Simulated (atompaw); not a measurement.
## Logarithmic derivatives: neptunium, PAW (atompaw)

| Quantity | Value |
| --- | --- |
| Element | neptunium (Np) |
| Generator | atompaw 4.2.0.5 |
| Type | PAW |
| Functional | PBE |
| Relativity | scalar-relativistic |
| Frozen core | [Xe] 4f14 |
| Valence charge | 25 |
| Reference configuration | 5d10 5f4 6s2 6p6 6d1 7s1.5 7p0.5 |
| Partial waves | 6s (bound): rc 1.95 bohr; 7s (bound): rc 2.75 bohr; 6p (bound): rc 2.75 bohr; 7p (bound): rc 2.75 bohr; 5d (bound): rc 0.95 bohr; 6d (bound): rc 2.75 bohr; 5f (bound): rc 1.55 bohr; 5f channel at 0.05 Ry: rc 2.75 bohr |
| Local potential | ultrasoft scheme with l = 4 at 0.5 Ry, radius 2.50 bohr |
| Core correction | smooth core density matched at 2.05 bohr |
| Augmentation charge | besselshape compensation charge, radius 2.65 bohr; PAW radius 2.75 bohr; waves and projectors: custom polynom2 7 10 vanderbiltortho |

The phase is arctan(r·u′/u) with u = r·R(r), unwrapped; energies in Ry, scanned from -10 to 5 Ry. A pole is an energy at which the radial function vanishes at the test radius. The pseudo phase is shifted by a multiple of π to meet the all-electron one at the reference energy, and phase errors are pseudo minus all-electron; the curves can meet again beyond the range given. Levels narrower than the energy grid can be missing from the lists of poles.

Task: For each channel, where are the poles, and over which energies does the pseudopotential scatter like the atom?

Result:

```
channel  radius (bohr)  reference energy (Ry)  poles, all-electron      poles, pseudo  unbroken range about the reference energy with phases within 0.05 rad  phase error 1 Ry above the reference energy (rad)
      s           2.76                  -0.35          -3.61, 3.47        -3.62, 1.64                                                              below 0.2                                             -0.141
      p           2.76                  -0.11                -1.42        -1.42, 4.38                                                              below 1.8                                             -0.001
      d           2.76                  -0.21          -7.74, 1.23  -7.74, 0.33, 3.48                                                              below 0.0                                             -2.783
      f           2.76                  -0.37          -0.21, 4.74        -0.21, 3.62                                                              below 1.2                                             -0.004
```

An occupied level of the Bessel-basis test differs from the generator's by 3.01 Ry, so cutoffs and ghosts were not judged.

Phases in the s channel:

```json
{"E (Ry)": "-10.00", "all-electron": "1.447", "pseudo": "1.445"}
{"E (Ry)": "-9.76", "all-electron": "1.445", "pseudo": "1.443"}
{"E (Ry)": "-9.52", "all-electron": "1.443", "pseudo": "1.441"}
{"E (Ry)": "-9.28", "all-electron": "1.441", "pseudo": "1.439"}
{"E (Ry)": "-9.04", "all-electron": "1.439", "pseudo": "1.437"}
{"E (Ry)": "-8.80", "all-electron": "1.437", "pseudo": "1.435"}
{"E (Ry)": "-8.56", "all-electron": "1.435", "pseudo": "1.432"}
{"E (Ry)": "-8.32", "all-electron": "1.432", "pseudo": "1.430"}
{"E (Ry)": "-8.08", "all-electron": "1.430", "pseudo": "1.427"}
{"E (Ry)": "-7.84", "all-electron": "1.427", "pseudo": "1.424"}
{"E (Ry)": "-7.60", "all-electron": "1.424", "pseudo": "1.421"}
{"E (Ry)": "-7.36", "all-electron": "1.421", "pseudo": "1.418"}
{"E (Ry)": "-7.12", "all-electron": "1.417", "pseudo": "1.414"}
{"E (Ry)": "-6.88", "all-electron": "1.413", "pseudo": "1.410"}
{"E (Ry)": "-6.64", "all-electron": "1.409", "pseudo": "1.406"}
{"E (Ry)": "-6.40", "all-electron": "1.405", "pseudo": "1.401"}
{"E (Ry)": "-6.16", "all-electron": "1.400", "pseudo": "1.396"}
{"E (Ry)": "-5.92", "all-electron": "1.394", "pseudo": "1.390"}
{"E (Ry)": "-5.68", "all-electron": "1.388", "pseudo": "1.384"}
{"E (Ry)": "-5.44", "all-electron": "1.381", "pseudo": "1.376"}
{"E (Ry)": "-5.20", "all-electron": "1.371", "pseudo": "1.367"}
{"E (Ry)": "-4.96", "all-electron": "1.360", "pseudo": "1.355"}
{"E (Ry)": "-4.72", "all-electron": "1.345", "pseudo": "1.339"}
{"E (Ry)": "-4.48", "all-electron": "1.321", "pseudo": "1.315"}
{"E (Ry)": "-4.24", "all-electron": "1.277", "pseudo": "1.269"}
{"E (Ry)": "-4.00", "all-electron": "1.129", "pseudo": "1.116"}
{"E (Ry)": "-3.76", "all-electron": "-1.182", "pseudo": "-1.183"}
{"E (Ry)": "-3.52", "all-electron": "-1.637", "pseudo": "-1.640"}
{"E (Ry)": "-3.28", "all-electron": "-1.709", "pseudo": "-1.713"}
{"E (Ry)": "-3.04", "all-electron": "-1.743", "pseudo": "-1.748"}
{"E (Ry)": "-2.80", "all-electron": "-1.768", "pseudo": "-1.773"}
{"E (Ry)": "-2.56", "all-electron": "-1.790", "pseudo": "-1.795"}
{"E (Ry)": "-2.32", "all-electron": "-1.811", "pseudo": "-1.816"}
{"E (Ry)": "-2.08", "all-electron": "-1.833", "pseudo": "-1.839"}
{"E (Ry)": "-1.84", "all-electron": "-1.858", "pseudo": "-1.864"}
{"E (Ry)": "-1.60", "all-electron": "-1.888", "pseudo": "-1.894"}
{"E (Ry)": "-1.36", "all-electron": "-1.924", "pseudo": "-1.930"}
{"E (Ry)": "-1.12", "all-electron": "-1.971", "pseudo": "-1.976"}
{"E (Ry)": "-0.88", "all-electron": "-2.033", "pseudo": "-2.037"}
{"E (Ry)": "-0.64", "all-electron": "-2.121", "pseudo": "-2.122"}
{"E (Ry)": "-0.40", "all-electron": "-2.252", "pseudo": "-2.252"}
{"E (Ry)": "-0.16", "all-electron": "-2.464", "pseudo": "-2.467"}
{"E (Ry)": "0.08", "all-electron": "-2.815", "pseudo": "-2.840"}
{"E (Ry)": "0.32", "all-electron": "-3.312", "pseudo": "-3.399"}
{"E (Ry)": "0.56", "all-electron": "-3.780", "pseudo": "-3.913"}
{"E (Ry)": "0.80", "all-electron": "-4.087", "pseudo": "-4.234"}
{"E (Ry)": "1.04", "all-electron": "-4.272", "pseudo": "-4.427"}
{"E (Ry)": "1.28", "all-electron": "-4.389", "pseudo": "-4.559"}
{"E (Ry)": "1.52", "all-electron": "-4.469", "pseudo": "-4.664"}
{"E (Ry)": "1.76", "all-electron": "-4.526", "pseudo": "-4.765"}
{"E (Ry)": "2.00", "all-electron": "-4.570", "pseudo": "-4.888"}
{"E (Ry)": "2.24", "all-electron": "-4.604", "pseudo": "-5.087"}
{"E (Ry)": "2.48", "all-electron": "-4.632", "pseudo": "-5.538"}
{"E (Ry)": "2.72", "all-electron": "-4.655", "pseudo": "-6.523"}
{"E (Ry)": "2.96", "all-electron": "-4.676", "pseudo": "-7.173"}
{"E (Ry)": "3.20", "all-electron": "-4.694", "pseudo": "-7.421"}
{"E (Ry)": "3.44", "all-electron": "-4.710", "pseudo": "-7.542"}
{"E (Ry)": "3.68", "all-electron": "-4.726", "pseudo": "-7.614"}
{"E (Ry)": "3.92", "all-electron": "-4.740", "pseudo": "-7.662"}
{"E (Ry)": "4.16", "all-electron": "-4.754", "pseudo": "-7.698"}
{"E (Ry)": "4.40", "all-electron": "-4.768", "pseudo": "-7.726"}
{"E (Ry)": "4.64", "all-electron": "-4.782", "pseudo": "-7.748"}
{"E (Ry)": "4.88", "all-electron": "-4.796", "pseudo": "-7.767"}
```

Cost: the atompaw run behind this took 10 s on one thread (processor not recorded).
